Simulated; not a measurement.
An input meant for `C[Si](C)(Cl)CCCCCCCCCCCOc1ccccc1` (charge 0, singlet).

```yaml
crystal:
  periodic: [false, false, false]
  atoms:
    - {symbol: C, position_ang: [-7.479473, 1.926126, 0.764637]}
    - {symbol: Si, position_ang: [-5.789391, 1.804046, -0.053529]}
    - {symbol: C, position_ang: [-5.653471, 2.959982, -1.533497]}
    - {symbol: Cl, position_ang: [-4.351323, 2.429606, 1.362700]}
    - {symbol: C, position_ang: [-5.370047, 0.018057, -0.505126]}
    - {symbol: C, position_ang: [-3.957827, -0.198446, -1.067445]}
    - {symbol: C, position_ang: [-3.628796, -1.668980, -1.348862]}
    - {symbol: C, position_ang: [-2.237572, -1.905002, -1.956083]}
    - {symbol: C, position_ang: [-1.049342, -1.402178, -1.120823]}
    - {symbol: C, position_ang: [-0.947300, -2.022564, 0.277460]}
    - {symbol: C, position_ang: [0.244065, -1.528013, 1.109606]}
    - {symbol: C, position_ang: [1.620581, -1.920571, 0.557084]}
    - {symbol: C, position_ang: [2.800153, -1.556521, 1.467194]}
    - {symbol: C, position_ang: [3.001820, -0.050918, 1.671732]}
    - {symbol: C, position_ang: [4.253163, 0.283321, 2.484289]}
    - {symbol: O, position_ang: [5.453489, -0.219133, 1.898003]}
    - {symbol: C, position_ang: [6.014298, 0.431568, 0.838639]}
    - {symbol: C, position_ang: [7.130733, -0.206051, 0.253903]}
    - {symbol: C, position_ang: [7.795212, 0.385048, -0.824577]}
    - {symbol: C, position_ang: [7.362864, 1.619657, -1.341739]}
    - {symbol: C, position_ang: [6.254445, 2.250292, -0.761046]}
    - {symbol: C, position_ang: [5.573869, 1.668410, 0.321929]}
    - {symbol: H, position_ang: [-7.531486, 1.280252, 1.664134]}
    - {symbol: H, position_ang: [-8.275118, 1.603779, 0.060827]}
    - {symbol: H, position_ang: [-7.695884, 2.967776, 1.076178]}
    - {symbol: H, position_ang: [-6.383708, 2.671336, -2.318122]}
    - {symbol: H, position_ang: [-5.860510, 4.007761, -1.237017]}
    - {symbol: H, position_ang: [-4.637919, 2.924087, -1.975672]}
    - {symbol: H, position_ang: [-6.139608, -0.335455, -1.230153]}
    - {symbol: H, position_ang: [-5.515286, -0.599045, 0.410032]}
    - {symbol: H, position_ang: [-3.221105, 0.222657, -0.349468]}
    - {symbol: H, position_ang: [-3.829412, 0.388763, -2.005208]}
    - {symbol: H, position_ang: [-3.736672, -2.248547, -0.404651]}
    - {symbol: H, position_ang: [-4.396127, -2.086952, -2.037673]}
    - {symbol: H, position_ang: [-2.196786, -1.422711, -2.958114]}
    - {symbol: H, position_ang: [-2.111176, -2.994753, -2.142107]}
    - {symbol: H, position_ang: [-1.097084, -0.294337, -1.021372]}
    - {symbol: H, position_ang: [-0.116080, -1.606038, -1.688239]}
    - {symbol: H, position_ang: [-1.881276, -1.812087, 0.842168]}
    - {symbol: H, position_ang: [-0.896176, -3.131969, 0.183179]}
    - {symbol: H, position_ang: [0.151575, -1.927755, 2.144427]}
    - {symbol: H, position_ang: [0.175448, -0.421348, 1.208389]}
    - {symbol: H, position_ang: [1.631925, -3.018708, 0.376894]}
    - {symbol: H, position_ang: [1.778934, -1.451425, -0.439677]}
    - {symbol: H, position_ang: [3.735720, -1.979613, 1.044200]}
    - {symbol: H, position_ang: [2.668215, -2.045233, 2.460173]}
    - {symbol: H, position_ang: [3.051836, 0.454391, 0.682202]}
    - {symbol: H, position_ang: [2.132733, 0.396739, 2.201037]}
    - {symbol: H, position_ang: [4.202617, -0.210566, 3.476861]}
    - {symbol: H, position_ang: [4.336146, 1.378478, 2.667248]}
    - {symbol: H, position_ang: [7.455691, -1.169003, 0.674312]}
    - {symbol: H, position_ang: [8.666003, -0.123666, -1.266282]}
    - {symbol: H, position_ang: [7.885787, 2.082578, -2.191467]}
    - {symbol: H, position_ang: [5.901392, 3.216102, -1.154835]}
    - {symbol: H, position_ang: [4.707219, 2.186784, 0.753352]}
basis:
  gaussian: {orbitals: "6-31G*", final_grid: {core_spheres: 1, valence_spheres: 1, degree: 5}}
hamiltonian: {xc: {name: r2SCAN}}
correlation: {electrons: outside_noble_gas}
scf: {omitted_lower_state_checks: [starts]}
```

```sh
$ dft run in.yaml --threads 2 --pin off --events-out ev --progress --plain --max-ram 32768MiB --backend cuda --devices 0, --max-vram 18GiB
```

It prints (some lines left out):

```
Error: invalid value for `correlation`: name a method or an active space
```

The 6-31G sets use Cartesian d functions.

The calculation behind this (55 atoms in its input) lasted 0.05 s of wall time on one NVIDIA H100 GPU, with 2 threads of AMD EPYC 7R13. The host and GPU were shared with other jobs. The program was a development build.
